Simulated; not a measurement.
Effect of the nuclear size on neutral nobelium, [Rn] 5f14 7s2. Calculated with a radial shooting solver on a logarithmic mesh with Libxc functionals: Dirac Kohn-Sham, LDA (Slater exchange, Perdew-Wang correlation), spin-unpolarised, spherical densities, finite nucleus; Fermi nuclear charge, rms radius 5.9 fm. The rms radius is varied about that value; shifts are against it.

rms radius (fm)	total energy shift (eV)	density at nucleus (e/bohr^3)	1s1/2 shift (meV)	2s1/2 shift (meV)	5p1/2 shift (meV)	6s1/2 shift (meV)	6p1/2 shift (meV)	7s1/2 shift (meV)	7p1/2 (empty) shift (meV)
5.1497	-231	1.592e+07	-86400	-16300	-30.7	-56.9	-1.21	-2.33	1.51
5.3857	-159	1.541e+07	-59600	-11200	-21.2	-39.2	-0.835	-1.61	1.04
5.8989	0	1.443e+07	0.000	0.000	0.000	0.000	0.000	0.000	0.000
6.3767	152	1.363e+07	56800	10700	20.3	37.3	0.813	1.53	-0.992
7.0433	369	1.268e+07	138000	26000	49.5	90.6	2.00	3.71	-2.41

Slopes of the eigenvalues against <r^2> in GHz/fm^2, as finite differences over the two radii next to the reference (eigenvalue slopes, not the field-shift constants of lines): 1s1/2 2410000, 2s1/2 455000, 5p1/2 861, 6s1/2 1590, 6p1/2 34.2, 7s1/2 65.0, 7p1/2 (empty) -42.2.

Cost: 5 timed runs behind this took 0.25 to 0.26 s of wall time each (median 0.26 s), on one thread (processor not recorded).
